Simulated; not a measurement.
A structure relaxed at r2SCAN-D4/def2-SVP, charge 0, singlet:

```xyz
10

C     0.0971   -0.0226    0.0614
C     1.3646    0.8314    2.1453
Cu   -0.8000   -0.5840   -1.3679
N     0.6678    0.3727    1.0151
N    -1.6817   -1.1763   -2.8189
H     1.3931    1.9325    2.1575
H     2.3991    0.4519    2.1413
H     0.8667    0.4842    3.0640
H    -2.5651   -1.6760   -2.7318
H    -1.7417   -0.6138   -3.6660
```

(1) Give its formula, name or SMILES.

(2) Summarise the bond lengths by kind (pairs closer than 1.2 times the sum of covalent radii, bridged metal pairs left out).

Answers

(1) Cu(CNMe)(NH2) (C2H5CuN2).

(2) 2 × C–N 1.18 to 1.40 Å; 1 × Cu–N 1.80 Å; 1 × C–Cu 1.78 Å; 3 × C–H 1.10 Å; 2 × H–N 1.02 Å. The metal has 2 neighbours: C 1.78 Å, N 1.80 Å.

Another isomer (singlet) lies 0.54 eV lower at PBE0-D4/def2-TZVP; other spin states weren't run for this one.

Time and hardware: the r2SCAN-D4/def2-SVP relaxation behind this (10 atoms in its input) took 27 s of wall time on 2 threads of Arm Neoverse V1. The host was shared, and the program was a development build.
